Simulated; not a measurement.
Spin gap: PBE against PBE0 for 8 period-4 main-group species (kcal/mol; each level at its own relaxed geometries; where no basis is named, def2-TZVP; DFT functionals carry a dispersion term only where D3 is named).

```
species                                       quantity    PBE   PBE0  PBE − PBE0
-------------------------------  ---------------------  -----  -----  ----------
[F3Ge]+                          triplet above singlet   78.8   87.4        -8.5
GaCl2                            quartet above doublet  108.3  111.1        -2.8
[GeCl2]+                         quartet above doublet   91.3   93.8        -2.5
[Ge3H7]+ (H2Ge-GeH2-GeH3 chain)  triplet above singlet   38.1   38.6        -0.4
Ga(Me)2 (SMILES [CH3][Ga][CH3])  quartet above doublet   79.4   79.7        -0.3
[C3H9Ge]+ (one of its isomers)   triplet above singlet   50.3   50.4         0.0
[BBr3]+                          quartet above doublet   86.4   84.4        +2.0
Ge2H4 (SMILES [GeH2]=[GeH2])     triplet above singlet   23.4   19.3        +4.1
```

Over these rows PBE lies above PBE0 in 2 and below it in 5. Mean signed difference -1.08 kcal/mol (median -0.40), mean absolute 2.60 kcal/mol. Range: -8.5 ([F3Ge]+) to +4.1 (Ge2H4 (SMILES [GeH2]=[GeH2])); nearest: [C3H9Ge]+.

Energies are electronic, between relaxed structures, without zero-point terms. PBE0 is itself an approximate functional, so these are differences between two approximations. How the rows were picked: each rests on the lowest structure that PBE0 found for a species, and only if it has the bonds drawn (isomer and cluster sets apart). 21 such values of this class stand on points that pass the checks (modes over 15 cm⁻¹, clear bonding, no singlet with degenerate open orbitals and, where defined, T1 under 0.022 for singlets or 0.03 for open shells and <S²> within 0.1 of the pure value); species with a large T1 in CCSD(T) are not taken. For 15 of them PBE reaches like points (same bonds, angles within 12°, torsions within 30°, angle sums at three-coordinate atoms within 8°; open shells and d metals also within 0.045 Å and 12 % in the top mode, and no diatomic both longer by over 0.015 Å and stiffer by over 3 % at one level) that pass too; the other 6 are left out, so the spread may be understated. These 8, one a species, are a random draw from those not tabulated elsewhere. Differences are taken before rounding.
